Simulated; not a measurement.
Trial structure: C2H8Cl2Si2 (intended: SMILES C[SiH2][Si](C)(Cl)Cl), positions of Si3 and Cl6 exchanged.

```xyz
14

C      1.8864     0.5264    -0.7252
Si     1.0419    -0.9255     0.0875
Si    -0.4995     1.2258     2.4234
C     -1.9722     0.4649    -0.3560
Cl    -1.8491    -1.8710     1.8824
Cl    -0.8847    -0.2447     0.9843
H      1.2326     0.9345    -1.5230
H      2.0795     1.3128     0.0331
H      2.8477     0.1941    -1.1677
H      0.7721    -1.9630    -0.9185
H      1.9072    -1.4704     1.1437
H     -1.4613     1.3298    -0.8267
H     -2.9334     0.7985     0.0860
H     -2.1671    -0.3121    -1.1233
```
Charge 0, spin multiplicity 1.

Q: Does this structure survive relaxation with B3LYP (VWN5)-D3(BJ)/def2-TZVP, restricted as run, and what comes out?

A: After 80 energy evaluations the energy has fallen by 10.36 eV and it ends as a unit of C2H8Si + Cl2Si held by a long Si3···H11 bond of 1.99 Å, SMILES C[SiH2]C.Cl[Si]Cl. Against the start: No longer counted as bonds: Si2–Cl6 (2.23 → 3.66 Å), C4–Cl6 (1.87 → 3.81 Å), Cl5–Cl6 (2.09 → 3.28 Å). Newly counted as bonds: Si2–C4 (3.35 → 1.86 Å), Si3–Cl5 (3.42 → 2.12 Å). The end point (C1): minimum.

Final geometry:
```xyz
14

C      1.6004     0.5039    -1.0289
Si     0.2312    -0.6575    -0.5220
Si     0.2599    -0.4790     2.8538
C     -1.4785     0.0627    -0.6770
Cl    -1.8121    -0.9281     2.8169
Cl     0.2270     1.5960     2.3617
H      1.4970     0.7780    -2.0816
H      1.5643     1.4171    -0.4329
H      2.5807     0.0432    -0.8944
H      0.3424    -1.9688    -1.2068
H      0.4784    -1.0071     0.9464
H     -1.5630     0.9800    -0.0928
H     -2.2345    -0.6373    -0.3197
H     -1.6932     0.2970    -1.7227
```

Another start of this set ends 1.22 eV lower at this level (the intended structure, SMILES C[SiH2][Si](C)(Cl)Cl; C1). On the way the run lingered on a plateau 0.255 eV above its end. Bonds are judged by distance (1.2 times the sum of covalent radii, 1.32 for bridging hydrogen, 1.5 where pieces are held stiffly; atoms across a flat four-ring of two O, N, S or halogen bridges, and doubly bridged s-block atoms, are not joined).
